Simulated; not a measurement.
Gas-phase electronic energies from the program, PBE0-D4/def2-TZVP geometries. CCSD(T)/CBS is the MP2 limit (def2-TZVPP, def2-QZVPP) plus CCSD(T) − MP2 in def2-TZVPP, frozen cores. Functionals use def2-TZVPP. Each species was taken in one conformer, which may not be the lowest.

Consider the redistribution: `BN([SiH3])[SiH3]` + `CO[Si](C)(N)O` → `CO[Si](N)(O)[SiH3]` + `BN(C)[SiH3]`.

```tsv
level	ΔE (kJ/mol)
B2PLYP	127.9
HF/CBS(def2)	144.3
```

Q: What does CCSD(T)/CBS give? (Best estimate.)

A: Computed: +130.5 kJ/mol. The listed levels differ from it by -2.6, 13.8 kJ/mol.

Largest T1 diagnostic among the species: 0.013.

From PBE to PBE0 (25 % exact exchange), in def2-TZVPP and without D4, ΔE moves by +11.8 kJ/mol. In def2-TZVPP, CCSD(T) changes the Hartree–Fock value by −14.6 kJ/mol (the triples alone add −2.8 kJ/mol) and MP2 changes it by −4.3 kJ/mol.

CCSD(T)/CBS has its own doubt, a few kJ/mol and more with outer-core shells, so smaller differences from it don't rank the levels.

Wall times of runs on species here: PBE0-D4/def2-TZVP vibrational analysis (2 runs), 3.5 to 3.8 min each. They ran on 2 to 4 threads of Arm Neoverse N1 (where recorded). Some shared hosts; development build.
